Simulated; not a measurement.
A set of 12 reactions (hydrogenolysis), with CCSD(T)/CBS values in kJ/mol:

```csv
reaction,ΔE
`C=CCOB(O)O` + H₂ → `OBO` + `C=CCO`,99.4
`O[SiH](O)O[Si](F)(F)F` + H₂ → `F[SiH](F)F` + `O[SiH](O)O`,113.2
`N[Si](N)(O)Cl` + H₂ → `N[SiH](N)Cl` + H₂O,94.9
`OB(F)[NH][AlH2]` + H₂ → `OBF` + `[NH2][AlH2]`,75.8
`C=C(Cl)C(C)O` + H₂ → `CCO` + `C=CCl`,-32.0
`CBC[SiH2]O` + H₂ → `BC` + `C[SiH2]O`,5.3
`N[Si](N)(O)Cl` + H₂ → `N[SiH](N)O` + HCl,98.2
`CC(S)BO` + H₂ → `CCS` + `BO`,-13.7
`CC1=C[SiH2]1` + H₂ → `C1=C[SiH2]1` + CH₄,-49.2
`C[O][AlH][F]` + H₂ → `C[O][AlH2]` + H–F,172.9
`FC1BO1` + H₂ → `B1CO1` + H–F,-88.4
`[SiH3][C](=S)[GeH3]` + H₂ → `[SiH3]C=S` + GeH₄,-28.5
```

Calculated with an electronic-structure code (gas phase, PBE0-D4/def2-TZVP geometries, no zero-point term in ΔE). CCSD(T)/CBS is the MP2 limit (def2-TZVPP, def2-QZVPP) plus CCSD(T) − MP2 in def2-TZVPP, frozen cores. This one scheme is used for every species. DFT in def2-TZVPP. B3LYP here is the variant with VWN-RPA as its local correlation; programs differ in this. For Ge outer-core shells are correlated without core-valence functions, which leaves a few kJ/mol of doubt a bond. Scalar relativity is left out up to krypton. One conformer a species, not always the lowest.

Q: Give the mean, mean absolute and largest difference (level minus CCSD(T)/CBS, kJ/mol) for: r2SCAN-D4, PBE0-D4, B3LYP-D4, ωB97X-V, PBE, B3LYP, HF/def2-TZVPP, MP2/def2-TZVPP, SCS-MP2/def2-TZVPP, CCSD/def2-TZVPP, CCSD(T)/def2-TZVPP, HF/def2-QZVPP, HF/CBS(def2), MP2/CBS(def2). (An estimate is asked.)

A: Computed: 
```
             level   mean  mean absolute  largest
         r2SCAN-D4    5.3            5.8     17.1
           PBE0-D4   -1.0            4.1      9.3
          B3LYP-D4    0.6            3.2     12.9
           ωB97X-V   -1.0            3.8     15.1
               PBE   -5.3            8.4    -21.1
             B3LYP   -9.1           11.2    -22.8
     HF/def2-TZVPP  -15.7           16.2    -36.3
    MP2/def2-TZVPP    4.1            4.3      7.6
SCS-MP2/def2-TZVPP   -0.9            2.1     -4.8
   CCSD/def2-TZVPP   -4.7            4.8    -10.3
CCSD(T)/def2-TZVPP   -0.9            1.8     -5.4
     HF/def2-QZVPP  -15.7           16.4    -37.3
      HF/CBS(def2)  -15.7           16.4    -37.4
     MP2/CBS(def2)    5.0            5.8     10.2
```

The largest T1 diagnostic in the set is 0.016, for `B1CO1` (customary mark 0.02).

CCSD(T)/CBS is a level of theory with its own doubt, and the functionals carry their triple-zeta basis error, so these figures describe this set and don't rank the functionals.

Wall-clock times of runs on species here (2 to 14 atoms): PBE0-D4/def2-TZVPP single point (35 runs), 0.05 to 14 s each on 2 to 4 threads, plus one NVIDIA H100 GPU for 3 of the runs; wB97X-V/def2-TZVPP single point (35 runs), 0.15 to 13 s each on 2 to 4 threads, plus one NVIDIA H100 GPU for 3 of the runs; MP2/def2-QZVPP single point (22 runs), 4.1 to 33 s each on 2 to 4 threads, plus one NVIDIA H100 GPU for 3 of the runs; PBE0-D4/def2-TZVP vibrational analysis (30 runs), 0.15 s to 3 min each on 2 to 4 threads, plus one NVIDIA H100 GPU for one of the runs. They ran on various AMD EPYC, Arm Neoverse and Intel Xeon processors (where recorded). Some hosts and some GPUs were shared, so the times are rough. The program was a development build.
